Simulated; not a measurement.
Species: the ytterbium ion Yb3+. Configuration: [Kr] 4d10 4f13 5s1 5p6 5f1 (not the ground configuration).

All-electron calculation, scalar-relativistic Kohn-Sham, PBE, spin-polarised, spherical densities, point nucleus; open shells are filled with parallel spins first (spin-orbit coupling, left out, can overturn this in heavy ions). Program: a radial shooting solver on a logarithmic mesh with Libxc functionals.

Energy parts (hartree):
| part | energy |
|---|---|
| total | -14055.2370 |
| kinetic | 15319.2584 |
| electron-nucleus | -34495.2701 |
| Hartree | 5412.0181 |
| exchange-correlation | -291.2434 |

Orbitals (lengths in bohr, moments of r in powers of bohr):
| orbital | occ. | eigenvalue (hartree) | <r^2> |
|---|---|---|---|
| 1s up | 1 | -2252.391 | 0.0005297 |
| 1s down | 1 | -2252.386 | 0.0005297 |
| 2s up | 1 | -382.9707 | 0.008209 |
| 2s down | 1 | -382.9674 | 0.008208 |
| 2p up | 3 | -337.6871 | 0.006714 |
| 2p down | 3 | -337.6838 | 0.006714 |
| 3s up | 1 | -87.60297 | 0.05368 |
| 3s down | 1 | -87.58249 | 0.05367 |
| 3p up | 3 | -73.95513 | 0.05420 |
| 3p down | 3 | -73.93455 | 0.05419 |
| 3d up | 5 | -57.34948 | 0.04511 |
| 3d down | 5 | -57.33315 | 0.04509 |
| 4s up | 1 | -18.57054 | 0.2685 |
| 4s down | 1 | -18.52973 | 0.2685 |
| 4p up | 3 | -14.08961 | 0.3052 |
| 4p down | 3 | -14.04883 | 0.3051 |
| 4d up | 5 | -8.19334 | 0.3626 |
| 4d down | 5 | -8.15086 | 0.3621 |
| 4f up | 7 | -1.72344 | 0.6609 |
| 4f down | 6 | -1.67576 | 0.6617 |
| 5s up | 1 | -3.52593 | 1.533 |
| 5s down | 0 | -3.46981 | 1.542 |
| 5p up | 3 | -2.43819 | 2.061 |
| 5p down | 3 | -2.38847 | 2.082 |
| 5f up | 1 | -0.44407 | 19.77 |

The highest occupied level is 5f up at -12.084 eV. The configuration is held as typed, so some empty levels lie below it. The density falls to 0.001 e/bohr^3 at r = 4.50 bohr.

The run behind this took 0.41 s of wall time on one thread (processor not recorded).
